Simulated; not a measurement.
Fr-, 88 electrons, occupied as [Rn] 7s2.

Method: scalar-relativistic Kohn-Sham, r2SCAN, spin-polarised, spherical densities, finite nucleus; meta-GGA in the generalised Kohn-Sham scheme; Fermi nuclear charge, rms radius 5.6951 fm; hard spherical wall at 2 bohr; computed with a radial shooting solver on a logarithmic mesh with Libxc functionals.

Energy parts (hartree):
| part | energy |
|---|---|
| total | -24208.6951 |
| kinetic | 28037.4124 |
| electron-nucleus | -61326.6053 |
| Hartree | 9515.4305 |
| exchange-correlation | -434.9327 |

Orbitals (lengths in bohr, moments of r in powers of bohr; r(max) is where P^2 peaks; r(90%) holds 90 % of the orbital's charge):
| orbital | occ. | eigenvalue (hartree) | r(90%) | <r^2> | <r^4> | r(max) |
|---|---|---|---|---|---|---|
| 1s | 2 | -3722.626 | 0.0273 | 0.0003057 | 2.627e-07 | 0.008953 |
| 2s | 2 | -678.5650 | 0.0970 | 0.004600 | 0.00003694 | 0.05252 |
| 2p | 6 | -572.9924 | 0.0935 | 0.004007 | 0.00003200 | 0.04426 |
| 3s | 2 | -164.6120 | 0.236 | 0.02946 | 0.001310 | 0.1482 |
| 3p | 6 | -134.7461 | 0.245 | 0.03103 | 0.001509 | 0.1496 |
| 3d | 10 | -106.4628 | 0.230 | 0.02580 | 0.001164 | 0.1223 |
| 4s | 2 | -36.97508 | 0.502 | 0.1388 | 0.02765 | 0.3318 |
| 4p | 6 | -27.18435 | 0.544 | 0.1604 | 0.03779 | 0.3521 |
| 4d | 10 | -16.50276 | 0.584 | 0.1783 | 0.04969 | 0.3568 |
| 4f | 14 | -4.92536 | 0.633 | 0.1928 | 0.07049 | 0.3165 |
| 5s | 2 | -4.63078 | 1.10 | 0.6650 | 0.6274 | 0.7134 |
| 5p | 6 | -1.88431 | 1.26 | 0.8568 | 1.030 | 0.8000 |
| 5d | 10 | 1.19148 | 1.45 | 1.156 | 1.793 | 0.9485 |
| 6s | 2 | 2.93766 | 1.67 | 1.739 | 3.745 | 1.399 |
| 6p | 6 | 4.43406 | 1.70 | 1.761 | 3.965 | 1.470 |
| 6d | 0 | 6.71994 | 1.72 | 1.681 | 3.884 | 1.540 |
| 7s | 2 | 11.30264 | 1.77 | 1.667 | 3.968 | 1.668 |
| 7p | 0 | 13.31289 | 1.77 | 1.633 | 3.882 | 1.689 |

The highest occupied level is 7s at 307.56 eV. The configuration is held as typed, so some empty levels lie below it. The pressure on the wall is 51600 GPa. The density falls to 0.001 e/bohr^3 at r = 1.98 bohr. The electron density at the nucleus is 4.464e+06 e/bohr^3 (large components only). Summed over all electrons, <r^2> = 41.67 bohr^2, which gives a Langevin (diamagnetic) susceptibility term of -33 x 10^-6 cm^3/mol.

The calculation behind this took 0.26 s on one thread (processor not recorded).
